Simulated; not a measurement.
The numbers below are computed, except where a source is named.
Q: Th, 90 electrons, occupied as [Rn] 6d2 7s2. Code: a radial shooting solver on a logarithmic mesh with Libxc functionals. Model: scalar-relativistic Kohn-Sham, r2SCAN, spin-unpolarised, spherical densities, finite nucleus; meta-GGA in the generalised Kohn-Sham scheme; Fermi nuclear charge, rms radius 5.7848 fm. Some entries of the table are withheld. Estimate them.

| orbital | occ. | eigenvalue (eV) | <r^2> (bohr^2) |
|---|---|---|---|
| 1s | 2 | (1) | 0.0002786 |
| 2s | 2 | -20441.19 | 0.004173 |
| 2p | 6 | -17114.12 | 0.003690 |
| 3s | 2 | -5137.887 | 0.02669 |
| 3p | 6 | -4205.349 | 0.02841 |
| 3d | 10 | (2) | 0.02365 |
| 4s | 2 | -1300.425 | 0.1240 |
| 4p | 6 | (3) | 0.1439 |
| 4d | 10 | -674.5329 | 0.1580 |
| 4f | 14 | (4) | 0.1611 |
| 5s | 2 | -287.5392 | 0.5462 |
| 5p | 6 | -194.4221 | 0.6920 |
| 5d | 10 | -92.7102 | 0.9804 |
| 6s | 2 | -46.9441 | 2.665 |
| 6p | 6 | -24.1105 | 3.987 |
| 7s | 2 | -4.5223 | 18.91 |
| 6d | 2 | -3.0245 | 11.71 |

A: 
(1) 1s eigenvalue (eV): -110036.7
(2) 3d eigenvalue (eV): -3364.525
(3) 4p eigenvalue (eV): -994.3467
(4) 4f eigenvalue (eV): -332.7076

Timing: the run behind this took 0.18 s of wall time on one thread (processor not recorded).
